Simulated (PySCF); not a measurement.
Two species compared at the same levels of theory.

First species: C4H12FNSi3.
Geometry (GFN2-xTB, Å), atoms numbered from 1 in this order:
```xyz
21
C4H12FNSi3 angstrom
C     -0.644   -1.032    0.935
N     -0.801   -0.260   -0.271
C     -2.084   -0.455   -0.918
Si    -3.610    0.173    0.052
Si     0.131    1.149   -0.542
F     -0.026    1.468   -2.116
C      1.883    0.707   -0.159
C      3.030    0.430    0.108
Si     4.782   -0.007    0.508
H      0.380   -0.946    1.292
H     -0.859   -2.084    0.728
H     -1.322   -0.694    1.728
H     -2.197   -1.527   -1.128
H     -2.046    0.048   -1.885
H     -3.323    1.502    0.595
H     -4.737    0.226   -0.878
H     -3.936   -0.738    1.153
H     -0.271    2.405    0.093
H      5.560    1.233    0.564
H      4.788   -0.680    1.811
H      5.293   -0.900   -0.535
```

Second species: C4H12FNSi3.
SMILES: `C1C(C1)=CN([SiH2][SiH3])[SiH2]F`

Levels: PBE0/pcSseg-1 for dipole moment, HOMO energy, LUMO energy and HOMO–LUMO gap; GFN2-xTB for rotational constant A and rotational constant C. Geometries: GFN2-xTB. All species are isolated and taken at one optimised geometry, non-relativistic unless stated. Electronic properties by PySCF.

Dipoles, sizes and rotational constants follow the conformer. The torsions of the flexible species, by atom-mapped SMILES:
- `[CH3:1][N:2]([CH2:3][SiH3:4])[Si@H:5]([F:6])[C:7]#[C:8][SiH3:9]`: C1–N2–C3–Si4 66°, C1–N2–Si5–F6 165°
- `[F:1][SiH2:2][N:3]([CH:4]=[C:5]1[CH2:6][CH2:7]1)[SiH2:8][SiH3:9]`: F1–Si2–N3–C4 -179°, Si2–N3–C4–C5 -8°, Si2–N3–Si8–Si9 68°

(1) Which has the higher HOMO–LUMO gap?

(2) Which has the higher dipole moment?

(3) Which of the two has the higher rotational constant A, and by how much?

(4) Which of the two has the higher HOMO energy, and by how much?

(5) Which of the two has the higher LUMO energy, and by how much?

(6) Which has the higher rotational constant C?

## Answers

(1) The second: 5.75 eV against 5.59 eV, a difference of 0.16 eV.

(2) The first: 2.14 D against 1.56 D, a difference of 0.58 D.

(3) The first: 2.225 GHz against 1.500 GHz, a difference of 0.725 GHz.

(4) The second: -6.17 eV against -6.47 eV, a difference of 0.30 eV.

(5) The second: -0.42 eV against -0.88 eV, a difference of 0.46 eV.

(6) The second: 0.479 GHz against 0.326 GHz, a difference of 0.153 GHz.

On the first: The dipole equals about 7.1 × 10⁻³⁰ C·m (1 D = 3.33564 × 10⁻³⁰ C·m).

On the second: In atomic units the dipole is 0.61 e·bohr (1 au = 2.5417 D). GFN2-xTB frequencies show an imaginary mode (27i cm⁻¹), so this geometry is no minimum at that level.

Of two timed runs behind this (PBE0/pcSseg-1 NMR shielding; inputs of 21 atoms), the shorter took 62 s of wall time and the longer 97 s, on one thread of Arm Neoverse N1 or Arm Neoverse V1. The hosts were shared with other jobs, which can slow a run.
